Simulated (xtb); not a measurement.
xtb input (GFN-FF):

```bash
xtb mol.xyz --gfnff --opt tight --chrg 0 --uhf 0
```
mol.xyz:
```
21

C     -1.31753073    -0.32771915     1.26374725
C     -0.71150270    -0.33924838    -0.14471000
C     -1.03861339     0.97669029    -0.85773641
C     -1.30574657    -1.50877475    -0.93769083
C      0.82475514    -0.53925964    -0.07753301
C      1.57711432     0.49650175     0.69767062
C      2.45644224     1.34435226     0.17897676
H     -1.06076117    -1.23848432     1.81041309
H     -0.96846053     0.52651881     1.84553415
H     -2.40660361    -0.26631635     1.21015942
H     -2.11943577     1.11597146    -0.93090316
H     -0.62075403     1.83110797    -0.32411697
H     -0.62963412     0.98410330    -1.87091331
H     -2.38948788    -1.40690296    -1.02739392
H     -1.09751038    -2.46259472    -0.44723040
H     -0.88830482    -1.55129795    -1.94633611
H      1.01272140    -1.52265989     0.36879521
H      1.21395547    -0.57662264    -1.09902698
H      1.37835108     0.54158503     1.76463200
H      2.97460036     2.07272475     0.78971196
H      2.69181408     1.33761323    -0.87967152
```

Output:

```
           -------------------------------------------------
          |                Calculation Setup                |
           -------------------------------------------------

          ==================== Thresholds ====================
          CN  :   150.00000
          rep :   500.00000
          disp:  2500.00000
          HB1 :   250.00000
          HB2 :   450.00000

          Pauling EN used:
          Z : 1  EN :  2.20
          Z : 6  EN :  2.55
          electric field strengths (au): 0.000

           -------------------------------------------------
          |           Force Field Initialization            |
           -------------------------------------------------

          distances ...
          ----------------------------------------
          generating topology and atomic info file ...
          pair mat ...
          computing topology distances matrix with Floyd-Warshall algo ...
          making topology EEQ charges ...
          #fragments for EEQ constrain: 1
          ----------------------------------------
          generating topology and atomic info file ...
          pair mat ...
          computing topology distances matrix with Floyd-Warshall algo ...
          making topology EEQ charges ...
          #fragments for EEQ constrain: 1
          rings ...
          # BATM   224
          # H in HB   3
          doing iterative Hueckel for 1 subsystem(s) ...

  atom   neighbors  erfCN metchar sp-hybrid imet pi  qest     coordinates
    1  C       4    3.49   0.00         3    0    0  -0.057   -2.489772   -0.619299    2.388136
    2  C       4    3.48   0.00         3    0    0  -0.005   -1.344545   -0.641087   -0.273462
    3  C       4    3.49   0.00         3    0    0  -0.057   -1.962695    1.845677   -1.620887
    4  C       4    3.49   0.00         3    0    0  -0.057   -2.467503   -2.851171   -1.771979
    5  C       4    3.49   0.00         3    0    0  -0.037    1.558561   -1.019053   -0.146516
    6  C       3    2.78   0.00         2    0    1  -0.041    2.980314    0.938252    1.318406
    7  C       3    2.79   0.00         2    0    1  -0.060    4.642003    2.540458    0.338217
    8  H       1    0.97   0.00         0    0    0   0.021   -2.004548   -2.340396    3.421185
    9  H       1    0.97   0.00         0    0    0   0.021   -1.830125    0.994976    3.487554
   10  H       1    0.97   0.00         0    0    0   0.021   -4.547822   -0.503265    2.286870
   11  H       1    0.97   0.00         0    0    0   0.021   -4.005153    2.108880   -1.759152
   12  H       1    0.97   0.00         0    0    0   0.021   -1.173055    3.460293   -0.612492
   13  H       1    0.97   0.00         0    0    0   0.021   -1.189836    1.859686   -3.535514
   14  H       1    0.97   0.00         0    0    0   0.021   -4.515478   -2.658661   -1.941493
   15  H       1    0.97   0.00         0    0    0   0.021   -2.073994   -4.653630   -0.845143
   16  H       1    0.97   0.00         0    0    0   0.021   -1.678653   -2.931528   -3.678042
   17  H       1    0.97   0.00         0    0    0   0.021    1.913766   -2.877410    0.696922
   18  H       1    0.97   0.00         0    0    0   0.021    2.294043   -1.089659   -2.076860
   19  H       1    0.97   0.00         0    0    0   0.025    2.604706    1.023447    3.334671
   20  H       1    0.97   0.00         0    0    0   0.026    5.621180    3.916882    1.492339
   21  H       1    0.97   0.00         0    0    0   0.026    5.086791    2.527723   -1.662338
[...]
 C  C  Rav=1.4968 sigma=0.0822  Rmin=1.3184  Rmax=1.5567     6

 selected bond angles (degree)
 --------------------
H8-C1-C2=110.96                H9-C1-C2=111.06                H9-C1-H8=107.99                H10-C1-C2=110.93
H10-C1-H8=107.95               H10-C1-H9=107.81               C3-C2-C1=109.53                C4-C2-C1=109.25
C4-C2-C3=109.19                C5-C2-C1=109.88                C5-C2-C3=110.04                C5-C2-C4=108.94
H11-C3-C2=110.93               H12-C3-C2=111.03               H12-C3-H11=107.81              H13-C3-C2=110.98
H13-C3-H11=107.94              H13-C3-H12=108.01              H14-C4-C2=110.97               H15-C4-C2=110.99
H15-C4-H14=107.91              H16-C4-C2=110.97               H16-C4-H14=107.90              H16-C4-H15=107.95
C6-C5-C2=114.58                H17-C5-C2=108.77               H17-C5-C6=109.77               H18-C5-C2=108.75
H18-C5-C6=109.27               H18-C5-H17=105.28              C7-C6-C5=123.11                H19-C6-C5=117.54
H19-C6-C7=119.30               H20-C7-C6=122.01               H21-C7-C6=121.05               H21-C7-H20=116.94

 selected dihedral angles (degree)
 ---------------------------------
C3-C2-C1-H8=180.61            C3-C2-C1-H9=300.74            C3-C2-C1-H10= 60.62           C4-C2-C1-H8= 61.06
C4-C2-C1-H9=181.19            C4-C2-C1-H10=301.07           C5-C2-C1-H8=301.60            C5-C2-C1-H9= 61.73
C5-C2-C1-H10=181.61           H11-C3-C2-C1=299.29           H11-C3-C2-C4= 58.87           H11-C3-C2-C5=178.39
H12-C3-C2-C1= 59.15           H12-C3-C2-C4=178.73           H12-C3-C2-C5=298.25           H13-C3-C2-C1=179.29
H13-C3-C2-C4=298.88           H13-C3-C2-C5= 58.40           H14-C4-C2-C1= 59.89           H14-C4-C2-C3=300.13
H14-C4-C2-C5=179.93           H15-C4-C2-C1=299.90           H15-C4-C2-C3=180.14           H15-C4-C2-C5= 59.94
H16-C4-C2-C1=179.86           H16-C4-C2-C3= 60.10           H16-C4-C2-C5=299.90           C6-C5-C2-C1=299.38
C6-C5-C2-C3= 60.06            C6-C5-C2-C4=179.73            H17-C5-C2-C1= 62.63           H17-C5-C2-C3=183.31
H17-C5-C2-C4=302.98           H18-C5-C2-C1=176.79           H18-C5-C2-C3=297.47           H18-C5-C2-C4= 57.14
C7-C6-C5-C2=265.08            C7-C6-C5-H17=142.37           C7-C6-C5-H18= 27.39           H19-C6-C5-C2= 82.39
H19-C6-C5-H17=319.67          H19-C6-C5-H18=204.69          H20-C7-C6-C5=178.74           H20-C7-C6-H19=  1.48
H21-C7-C6-C5=358.73           H21-C7-C6-H19=181.47
           -------------------------------------------------
          |                Final Singlepoint                |
           -------------------------------------------------
         :::::::::::::::::::::::::::::::::::::::::::::::::::::
         ::                     SUMMARY                     ::
         :::::::::::::::::::::::::::::::::::::::::::::::::::::
         :: total energy              -3.188355315289 Eh    ::
         :: gradient norm              0.000137648914 Eh/a0 ::
         ::.................................................::
         :: bond energy               -3.354690831780 Eh    ::
         :: angle energy               0.001594932879 Eh    ::
         :: torsion energy             0.000861706965 Eh    ::
         :: repulsion energy           0.185201337090 Eh    ::
         :: electrostat energy        -0.006945801277 Eh    ::
         :: dispersion energy         -0.013114139608 Eh    ::
         :: HB energy                  0.000000000000 Eh    ::
         :: XB energy                  0.000000000000 Eh    ::
         :: bonded atm energy         -0.001262519558 Eh    ::
         :: external energy            0.000000000000 Eh    ::
         :: add. restraining           0.000000000000 Eh    ::
         :: total charge              -0.000000000000 e     ::
         :::::::::::::::::::::::::::::::::::::::::::::::::::::

           -------------------------------------------------
          |                Property Printout                |
           -------------------------------------------------

molecular dipole:
                 x           y           z       tot (Debye)
 q only:       -0.092      -0.013      -0.025       0.246
           -------------------------------------------------
          |                Geometry Summary                 |
           -------------------------------------------------

      molecular mass/u    :       98.1863218
   center of mass at/Å    :        0.0296775      -0.0014329       0.0107262
  moments of inertia/u·Å² :        0.1252533E+03   0.2976972E+03   0.3058691E+03
rotational constants/cm⁻¹ :        0.1345884E+00   0.5662678E-01   0.5511388E-01

 * 18 selected distances

     #   Z          #   Z                                           value/Å
     1   6 C        2   6 C                                       1.5377720
     2   6 C        3   6 C                                       1.5376854
     2   6 C        4   6 C                                       1.5389955 (max)
     6   6 C        7   6 C                                       1.3184207
     1   6 C        8   1 H                                       1.0900587
     1   6 C        9   1 H                                       1.0898405
     1   6 C       10   1 H                                       1.0901310
     3   6 C       11   1 H                                       1.0901296
     3   6 C       12   1 H                                       1.0898036
     3   6 C       13   1 H                                       1.0900421
     4   6 C       14   1 H                                       1.0901058
     4   6 C       15   1 H                                       1.0901131
     4   6 C       16   1 H                                       1.0901267
     5   6 C       17   1 H                                       1.0960169
     5   6 C       18   1 H                                       1.0953084
     6   6 C       19   1 H                                       1.0786221
     7   6 C       20   1 H                                       1.0732485
     7   6 C       21   1 H                                       1.0723821 (min)

 * 2 distinct bonds (by element types)

   Z      Z             #   av. dist./Å        max./Å        min./Å
   1 H    6 C          14     1.0875664     1.0960169     1.0723821
   6 C    6 C           4     1.4832184     1.5389955     1.3184207

optimized geometry written to: xtbopt.xyz

           -------------------------------------------------
          | TOTAL ENERGY               -3.188355315289 Eh   |
          | GRADIENT NORM               0.000137648914 Eh/α |
           -------------------------------------------------
########################################################################
[WARNING] Runtime exception occurred
-1- gfnff_setup: Could not read topology file.
########################################################################

------------------------------------------------------------------------
Note: The following floating-point exceptions are signalling: IEEE_UNDERFLOW_FLAG IEEE_DENORMAL
normal termination of xtb
------------------------------------------------------------------------
 total:
 SCF:
 ANC optimizer:
```
